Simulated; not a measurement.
## Er(CN)3 in a box, plane waves

DFT PBE, spin-orbit coupling, plane waves, PAW, molecule in a box. The geometry was relaxed with Gaussian bases (BP86; Er lcecp-1-SVP with ECP57, C def2-SVP, N def2-SVP).

```yaml
crystal:
  lattice:
    - [14.26, 0.0, 0.0]
    - [0.0, 15.07, 0.0]
    - [0.0, 0.0, 9.0]
  atoms:
    - { symbol: Er, position: [0.43844039, 0.49998806, 0.5], spin: 3.0, spin_axis: [0.0, 0.0, 1.0] }
    - { symbol: C, position: [0.60135554, 0.49998806, 0.5] }
    - { symbol: "N", position: [0.68418443, 0.49998806, 0.5] }
    - { symbol: C, position: [0.35698247, 0.6334937, 0.5] }
    - { symbol: "N", position: [0.31556802, 0.70137027, 0.5] }
    - { symbol: C, position: [0.35698247, 0.36648242, 0.5] }
    - { symbol: "N", position: [0.31556802, 0.2986065, 0.5] }
basis:
  ecutwfc: 420
  ecutrho_ratio: 4
kpoints:
  mp_grid: { grid: [1, 1, 1] }
hamiltonian:
  xc: pbe
scf:
  occupations: { method: gaussian, width: 0.01 }
output:
  forces: true
  eigenvalues: true
  populations: true
  hubbard: { sites: [{ species: Er, l: f }] }
  write_density: true
  write_potential: true
  elf: true
  volumetric_format: npy
magnetization:
  noncollinear: true
  spin_orbit: true
```

Command:
```sh
dft run input.yaml --threads 2 --pin off --max-ram 5120MiB --backend cpu --events-out ev --progress --plain --runs-dir out
```
It took 2.9 min on 2 threads of Intel(R) Xeon(R) 6975P-C (Granite Rapids), on a shared host, peak memory 3.3 GiB.

Question: How does the SCF go?

Answer: 
```
SCF iter   1: F=—  HF=-14011.532036 eV  |F-HF|=—  |Δ(HF+E_count)|=         —  Δρ=3.48e-2
preconditioner: auto → Resta (q_TF=auto, 1.479 Å⁻¹)  ε∞=1.6  [insulator: Δε(μ)=0.159 eV  Ē_g=6.334 eV  σ=0.010 eV  W_gap=1.00  n_s
spin=Noncollinear: Resta preconditioning applied to the charge; magnetization (m_x, m_y, m_z) channels mix plain (no charge-respon
SCF iter   2: F=—  HF=-14005.416465 eV  |F-HF|=—  |Δ(HF+E_count)|=    6.12e0  Δρ=6.61e-2
SCF iter   3: F=—  HF=-14010.421246 eV  |F-HF|=—  |Δ(HF+E_count)|=    5.00e0  Δρ=1.11e-1
...
SCF iter  27: F=-14002.025038 eV  HF=-14002.025053 eV  |F-HF|=1.50e-5  |Δ(HF+E_count)|=   2.60e-5  Δρ=3.20e-5
SCF iter  28: F=-14002.025052 eV  HF=-14002.025055 eV  |F-HF|=2.94e-6  |Δ(HF+E_count)|=   2.01e-6  Δρ=1.43e-5
SCF iter  29: F=-14002.025055 eV  HF=-14002.025056 eV  |F-HF|=3.14e-7  |Δ(HF+E_count)|=   9.81e-7  Δρ=7.65e-6
SCF iter  30: F=-14002.025054 eV  HF=-14002.025056 eV  |F-HF|=2.13e-6  |Δ(HF+E_count)|=   6.81e-7  Δρ=9.02e-6
SCF iter  31: F=-14002.025056 eV  HF=-14002.025056 eV  |F-HF|=7.43e-9  |Δ(HF+E_count)|=   3.43e-7  Δρ=9.91e-7
```

Question: Which levels lie next to the highest filled one (eV, counted from it)?

Answer: Filled: -0.49, -0.48, -0.46, -0.40, -0.19, -0.18, -0.16, -0.12, -0.09, 0.00. Empty: 0.49, 0.69, 0.94, 3.92, 4.11, 4.41, 4.45, 4.53.

Question: How is the f shell of Er1 filled?

Answer: Natural occupations, full = 1; spinor: 0.06, 0.11, 0.14, 1.00, 1.00, 1.00, 1.00, 1.00, 1.00, 1.00, 1.00, 1.00, 1.00, 1.00; in all 11.28 e. Spin moment (0.00, 0.00, 2.32) μB, orbital moment (0.00, 0.00, 1.90) μB.

Question: What forces are left at this geometry, relaxed with Gaussian bases (eV/Å)?

Answer: 
```
Er  -0.02  0.00  0.00
C    0.92  0.00  0.00
N   -1.03  0.00  0.00
C   -0.45  0.78  0.00
N    0.52 -0.89  0.00
C   -0.45 -0.78  0.00
N    0.52  0.89  0.00
```

The open shells may stand above their lowest state.

The forces come from the other functional as well as from the basis.

A frequency check found unstable modes (1, the lowest at -19 cm⁻¹), so the relaxed geometry is a saddle point, or these are noise. An lcecp potential fixes the number of 4f electrons, so in runs with it no electron can move into or out of that shell.
